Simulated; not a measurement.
The numbers below are computed, except where a source is named.
Dispersion coefficients C6 (hartree bohr^6) between ground-configuration atoms and ions, from the Casimir-Polder integral (3/pi) of alpha_A(iw) alpha_B(iw). Level of theory: scalar-relativistic Kohn-Sham, LDA (Slater exchange, VWN5 correlation), spin-polarised, spherical densities, finite nucleus; open shells are filled with parallel spins first (spin-orbit coupling, left out, can overturn this in heavy ions); Fermi nuclear charge, rms radius of each element as measured or else 0.836 A^(1/3) + 0.57 fm (a radial shooting solver on a logarithmic mesh with Libxc functionals). Response by self-consistent Sternheimer equations with the Hartree and adiabatic LDA kernel, the relativistic mass of each level held fixed and spin-orbit coupling left out. For heavy and open-shell atoms this level of theory can miss by tens of per cent.

C6       Cf    Cf+   Cf2+   Cf3+   Cf4+   Cf5+   Cf6+
Cf     1699
Cf+   843.7  437.9
Cf2+  289.1  167.3  80.70
Cf3+  218.5  130.0  65.99  54.52
Cf4+  176.8  106.9  55.95  46.51  39.85
Cf5+  148.4  90.67  48.43  40.44  34.76  30.39
Cf6+  127.7  78.63  42.61  35.70  30.75  26.94  23.92

Static polarisabilities (bohr^3): Cf ([Rn] 5f10 7s2) 118.4, Cf+ ([Rn] 5f10 7s1) 49.05, Cf2+ ([Rn] 5f10) 11.33, Cf3+ ([Rn] 5f9) 7.642, Cf4+ ([Rn] 5f8) 5.874, Cf5+ ([Rn] 5f7) 4.782, Cf6+ ([Rn] 5f6) 4.037. The combination rule 2 Ca Cb / ((alpha_b/alpha_a) Ca + (alpha_a/alpha_b) Cb) gives 107.1 for Cf-Cf6+, against 127.7 from the integral.

Time and hardware: 7 timed runs behind this needed 1.7 to 2.2 s of wall time each (median 1.9 s), on one thread (processor not recorded).
